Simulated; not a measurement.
(Me2B-mu-H)2 (C₄H₁₄B₂), 20 atoms. Hardware: 4 threads of Intel Xeon on a shared host.

Correlated methods freeze 6 core orbitals.

Question: How many basis functions does each of these runs have, and roughly what does it cost? CCSD(T)/def2-SVP, charge 0 singlet, energy, from earlier orbitals; PBE-D4/def2-TZVP, charge 0 singlet, energy and forces, from earlier orbitals; BHLYP-D4/def2-TZVP, charge 0 singlet, energy, from earlier orbitals; revPBE-D4/def2-TZVP, charge 0 singlet, energy, from earlier orbitals; PBE0-D4/def2-TZVP, charge 0 singlet, energy, from earlier orbitals; MP2/def2-TZVP, charge 0 singlet, energy, from earlier orbitals; PBE0-D4/def2-SVP, charge 0 singlet, energy, from earlier orbitals; PBE-D4/def2-SVP, charge 0 singlet, energy, from earlier orbitals; B3LYP-D4/def2-SVP, charge 0 singlet, relaxation, 5 steps; r2SCAN-D4/def2-TZVP, charge 0 singlet, energy, from earlier orbitals; HF/STO-3G, charge 0 singlet, energy; PBE-QIDH/def2-TZVP, charge 0 singlet, energy, from earlier orbitals.

Answer: Other jobs shared the machine, so times can vary by a factor of up to 3. A dash marks memory too small to be measured apart from the calling script's.

```tsv
run	functions	fitting or Cholesky vectors	wall time	peak host memory (GiB)
HF/STO-3G, charge 0 singlet, energy	44	608	0.25 s	–
PBE-D4/def2-SVP, charge 0 singlet, energy, from earlier orbitals	154	1752	1.6 s	–
PBE0-D4/def2-SVP, charge 0 singlet, energy, from earlier orbitals	154	1752	1.9 s	–
revPBE-D4/def2-TZVP, charge 0 singlet, energy, from earlier orbitals	270	1674	2.8 s	–
PBE-D4/def2-TZVP, charge 0 singlet, energy and forces, from earlier orbitals	270	1674	3.7 s	–
BHLYP-D4/def2-TZVP, charge 0 singlet, energy, from earlier orbitals	270	1918	4 s	0.79
MP2/def2-TZVP, charge 0 singlet, energy, from earlier orbitals	270	1860	4.3 s	0.81
r2SCAN-D4/def2-TZVP, charge 0 singlet, energy, from earlier orbitals	270	1674	4.3 s	–
PBE0-D4/def2-TZVP, charge 0 singlet, energy, from earlier orbitals	270	1674	4.7 s	0.75
PBE-QIDH/def2-TZVP, charge 0 singlet, energy, from earlier orbitals	270	1860	7 s	0.86
B3LYP-D4/def2-SVP, charge 0 singlet, relaxation, 5 steps	154	1754	18 s	–
CCSD(T)/def2-SVP, charge 0 singlet, energy, from earlier orbitals	154	1605	24 s	1.6
```
